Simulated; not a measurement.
Program: an electronic-structure code.

Input file:

```yaml
crystal:
  lattice:
    - [0.0, 5.43, 5.43]
    - [5.43, 0.0, 5.43]
    - [5.43, 5.43, 0.0]
  atoms:
    - { symbol: Si, position: [0.0, 0.0, 0.0] }
    - { symbol: Si, position: [0.125, 0.125, 0.125] }
    - { symbol: Si, position: [0.0, 0.0, 0.5] }
    - { symbol: Si, position: [0.125, 0.125, 0.625] }
    - { symbol: Si, position: [0.0, 0.5, 0.0] }
    - { symbol: Si, position: [0.125, 0.625, 0.125] }
    - { symbol: Si, position: [0.0, 0.5, 0.5] }
    - { symbol: Si, position: [0.125, 0.625, 0.625] }
    - { symbol: Si, position: [0.5, 0.0, 0.0] }
    - { symbol: Si, position: [0.625, 0.125, 0.125] }
    - { symbol: Si, position: [0.5, 0.0, 0.5] }
    - { symbol: Si, position: [0.625, 0.125, 0.625] }
    - { symbol: Si, position: [0.5, 0.5, 0.0] }
    - { symbol: Si, position: [0.625, 0.625, 0.125] }
    - { symbol: Si, position: [0.5, 0.5, 0.5] }
    - { symbol: Si, position: [0.625, 0.625, 0.625] }
    - { symbol: O, position: [0.8802022, 0.368387, 0.8690558] }
magnetization:
  spin_polarized: true
basis:
  ecutwfc: 500.0
kpoints:
  mp_grid: { grid: [2, 2, 2] }
hamiltonian:
  xc: r2scan
scf:
  occupations: { method: gaussian, width: 0.05 }
  lower_state_search: "off"
  max_iter: 94
neb:
  images: 3
  f_tol: 0.05
  max_iterations: 8
  order_check: false
  final_atoms:
    - { symbol: Si, position_ang: [0.0, 0.0, 0.0] }
    - { symbol: Si, position_ang: [0.125, 0.125, 0.125] }
    - { symbol: Si, position_ang: [0.0, 0.0, 0.5] }
    - { symbol: Si, position_ang: [0.125, 0.125, 0.625] }
    - { symbol: Si, position_ang: [0.0, 0.5, 0.0] }
    - { symbol: Si, position_ang: [0.125, 0.625, 0.125] }
    - { symbol: Si, position_ang: [0.0, 0.5, 0.5] }
    - { symbol: Si, position_ang: [0.125, 0.625, 0.625] }
    - { symbol: Si, position_ang: [0.5, 0.0, 0.0] }
    - { symbol: Si, position_ang: [0.625, 0.125, 0.125] }
    - { symbol: Si, position_ang: [0.5, 0.0, 0.5] }
    - { symbol: Si, position_ang: [0.625, 0.125, 0.625] }
    - { symbol: Si, position_ang: [0.5, 0.5, 0.0] }
    - { symbol: Si, position_ang: [0.625, 0.625, 0.125] }
    - { symbol: Si, position_ang: [0.5, 0.5, 0.5] }
    - { symbol: Si, position_ang: [0.625, 0.625, 0.625] }
    - { symbol: O, position_ang: [0.7597691502, 0.7416489062, 0.7426582151] }
```

Command:

```bash
$ dft run input.yaml --threads 4 --pin off --max-ram 10240MiB --backend cpu --events-out ev --progress --plain --runs-dir out
```

Task: Does this input run?

Result: The input was rejected before any iteration.

```
Error: 17 input errors — fix all and re-run
  1. invalid value for `neb.final_atoms`: atom 0 takes position alone, and under basis.gaussian position_ang alone
  2. invalid value for `neb.final_atoms`: atom 1 takes position alone, and under basis.gaussian position_ang alone
  3. invalid value for `neb.final_atoms`: atom 2 takes position alone, and under basis.gaussian position_ang alone
  4. invalid value for `neb.final_atoms`: atom 3 takes position alone, and under basis.gaussian position_ang alone
  5. invalid value for `neb.final_atoms`: atom 4 takes position alone, and under basis.gaussian position_ang alone
  6. invalid value for `neb.final_atoms`: atom 5 takes position alone, and under basis.gaussian position_ang alone
  7. invalid value for `neb.final_atoms`: atom 6 takes position alone, and under basis.gaussian position_ang alone
[...]
 15. invalid value for `neb.final_atoms`: atom 14 takes position alone, and under basis.gaussian position_ang alone
 16. invalid value for `neb.final_atoms`: atom 15 takes position alone, and under basis.gaussian position_ang alone
 17. invalid value for `neb.final_atoms`: atom 16 takes position alone, and under basis.gaussian position_ang alone
```

Time and hardware: the r2SCAN path search behind this (17 atoms in its input) lasted 0.03 s of wall time on 4 threads of Intel Xeon Platinum 8259CL (Skylake/Cascade Lake). The host was shared, and the program was a development build.
